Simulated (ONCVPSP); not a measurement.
Ho: what ONCVPSP 4.0.1 does with a changed input

Command:

```bash
oncvpsp.x < Ho.dat > Ho.out
```

Input:

```
# ATOM AND REFERENCE CONFIGURATION
# atsym  z   nc   nv     iexc    psfile
  Ho 67.00    9    4        0      upf
#
#   n    l    f
    1    0    2.00
    2    0    2.00
    2    1    6.00
    3    0    2.00
    3    1    6.00
    3    2   10.00
    4    0    2.00
    4    1    6.00
    4    2   10.00
    4    3   11.00
    5    0    2.00
    5    1    6.00
    6    0    1.00
#
# PSEUDOPOTENTIAL AND OPTIMIZATION
# lmax
    3
#
#   l,   rc,      ep,       ncon, nbas, qcut
    0    1.75    0.00    3    6    7.30
    1    1.75    0.00    4    7    9.50
    2    1.40    0.18    3    6    7.80
    3    1.35    0.00    3    7   13.20
#
# LOCAL POTENTIAL
# lloc, lpopt,  rc(5),   dvloc0
    4    5    1.05    0.00
#
# VANDERBILT-KLEINMAN-BYLANDER PROJECTORs
# l, nproj, debl
    0    2    1.10
    1    3    3.40
    2    2    0.60
    3    2    0.60
#
# MODEL CORE CHARGE
# icmod, fcfact, rcfact
    3    5.50    1.75
#
# LOG DERIVATIVE ANALYSIS
# epsh1, epsh2, depsh
   -4.00    5.00    0.02
#
# OUTPUT GRID
# rlmax, drl
    6.00    0.01
#
# TEST CONFIGURATIONS
# ncnf
    4
# nvcnf
#   n    l    f
    4
    4    3   11.00
    5    0    2.00
    5    1    6.00
    6    0    2.00
#
    4
    4    3   11.00
    5    0    2.00
    5    1    6.00
    6    0    0.00
#
    4
    4    3   10.00
    5    0    2.00
    5    1    6.00
    6    0    0.00
#
    4
    4    3   10.00
    5    0    2.00
    5    1    6.00
    6    0    2.00
#
```

This is an input that runs to its end, with one change: iexc set to 0. The unchanged file is no sound one. Note: ghosts flagged at negative energy: s at -89.6 eV; GHOST(+) flagged for p at 332.2 eV. A true bound ghost makes a file unfit for plane-wave use.

Problem. How does the run end?

Solution. The program refuses the input: "test_data: must have iexc <=4, iexc /= 0.".

```
ONCVPSP  (Optimized Norm-Conservinng Vanderbilt PSeudopotential)
scalar-relativistic version 4.0.1

test_data: must have iexc <=4, iexc /= 0.
  negative values for libxc
ERROR: test_data found   1 ERROR; stopping
```
